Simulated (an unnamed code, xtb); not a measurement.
Pulling on the C3–H4 bond in CH6InN (SMILES [CH3][InH][NH2]) (multiplicity 1 held, fragments rigid). Energies count from the point at 1.090 Å.
Geometry at that point (charge 0, multiplicity 1):
```xyz
9

In    -0.198    -0.132    -0.173
H     -1.330    -1.070    -1.069
C      0.480     1.910    -0.403
H      0.954     2.040    -1.376
H      1.196     2.154     0.379
H     -0.365     2.596    -0.341
N      0.652    -1.129     1.379
H      1.335    -0.731     2.004
H      0.449    -2.085     1.623
```

```csv
level,energy at R = 3.488 Å (kcal/mol),cost
GFN2-xTB,123.46,-
R-HF/def2-SVP,182.94,-
U-HF/def2-SVP,88.59,-
R-MP2/def2-SVP,149.46,-
U-MP2/def2-SVP,110.73,-
R-SCS-MP2/def2-SVP,142.32,-
U-SCS-MP2/def2-SVP,111.55,-
R-CCSD/def2-SVP,122.31,-
U-CCSD/def2-SVP,110.38,-
R-CCSD(T)/def2-SVP,97.52,-
U-CCSD(T)/def2-SVP,111.04,-
"CASSCF(2,2)/def2-SVP",99.61,-
"SC-NEVPT2 on CASSCF(2,2)/def2-SVP",109.51,×1
"FIC-NEVPT4(SD) on CASSCF(2,2)/def2-SVP",110.04,×1
"FIC-MRCISD on CASSCF(2,2)/def2-SVP",108.71,-
"FIC-MRCISD+Q on CASSCF(2,2)/def2-SVP",110.09,×1
```

The rows run from 88.59 (U-HF/def2-SVP) to 182.94 kcal/mol (R-HF/def2-SVP). In def2-SVP the value moves R-HF 182.94, R-MP2 149.46, R-CCSD 122.31, R-CCSD(T) 97.52, a shift of -85.42 from R-HF to R-CCSD(T). At this length restricted coupled cluster fails, so neither of its values is the bond's true energy: R-CCSD ends too high and the perturbative triples pull R-CCSD(T) too low, against 111.04 from U-CCSD(T) and 110.09 kcal/mol from FIC-MRCISD+Q.

R- and RO- levels are restricted; in cc, def2 and unpolarised 6-31G sets they are followed outwards from rest. U- levels take the lowest unrestricted solution at each point, which mixes spins at long bonds. Active spaces are followed from a long bond inwards. Levels need not reach the same state.

Cores are frozen in the correlated methods. Filled d and f shells under p-block atoms count as core.

Doubts at one or more of the structures used: a restricted determinant that unrestricted orbitals would lower (R-HF/def2-SVP, R-MP2/def2-SVP, R-SCS-MP2/def2-SVP, R-CCSD/def2-SVP, R-CCSD(T)/def2-SVP); a spin-contaminated determinant (U-HF/def2-SVP, U-MP2/def2-SVP, U-SCS-MP2/def2-SVP, U-CCSD/def2-SVP, U-CCSD(T)/def2-SVP); other coupled-cluster roots lie near (R-CCSD/def2-SVP, R-CCSD(T)/def2-SVP); T1 above 0.05 (R-CCSD/def2-SVP, R-CCSD(T)/def2-SVP).

Run with the unnamed code (Gaussian orbitals); xtb for the GFN methods.  In def2 rows elements past Kr take small-core potentials, without spin–orbit coupling. The GFN methods have no spin term and hold the electronic entropy of 300 K.

Costs are rough ratios of core time to FIC-NEVPT4(SD) on CASSCF(2,2)/def2-SVP (about 6 s over the structures, on one shared machine); a dash marks a level with no comparable run of its own.

The unnamed code is a quantum-chemistry and plane-wave program.
